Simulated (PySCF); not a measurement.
Trends in electronic spectra. The calculation used TDDFT PBE0/def2-SVPD, vertical, gas phase, core orbitals frozen in the response in PySCF. Geometries: GFN2-xTB; one conformer of each isolated species. Triplets are in the Tamm–Dancoff approximation.

Question: Rank by computed S1–T1 gap, lowest first.
A. `Fc1ccc([n+]([O-])c1)C=C`
B. `Cn1ccnc1F`
C. `N#CC(=O)c1ccccc1`
D. `CP(C)(C)=N`
E. `Cc1nnsc1C(F)(F)F`

Answer: D (0.18 eV), C (0.55 eV), E (0.70 eV), A (1.38 eV), B (1.51 eV).

| SMILES | S1−T1 (eV) | S1 (eV) | T1 (eV) | S1 mainly | T1 mainly | f(S1) |
| --- | --- | --- | --- | --- | --- | --- |
| CP(C)(C)=N | 0.18 | 5.50 | 5.32 | H→L (95%) | H→L (86%) | 0.040 |
| N#CC(=O)c1ccccc1 | 0.55 | 3.66 | 3.11 | H-2→L (97%) | H-2→L (96%) | 0.000 |
| Cc1nnsc1C(F)(F)F | 0.70 | 3.87 | 3.17 | H→L (99%) | H→L (93%) | 0.001 |
| C=Cc1ccc(F)c[n+]1[O-] | 1.38 | 3.90 | 2.52 | H→L (51%) | H→L (75%) | 0.062 |
| Cn1ccnc1F | 1.51 | 6.03 | 4.52 | H→L (97%) | H→L+1 (94%) | 0.007 |

H and L stand for HOMO and LUMO. For `Cn1ccnc1F` the leading configurations of S1 and T1 differ. Singlets come from full response and triplets from the Tamm–Dancoff approximation.

Run times: 5 timed runs behind this (TDDFT PBE0/def2-SVPD; inputs of 12 to 16 atoms) took 14 s to 2.6 min of wall time each (median 61 s), on one thread of Intel Xeon 6975P-C (where recorded). Some hosts were shared with other jobs, which can slow a run.
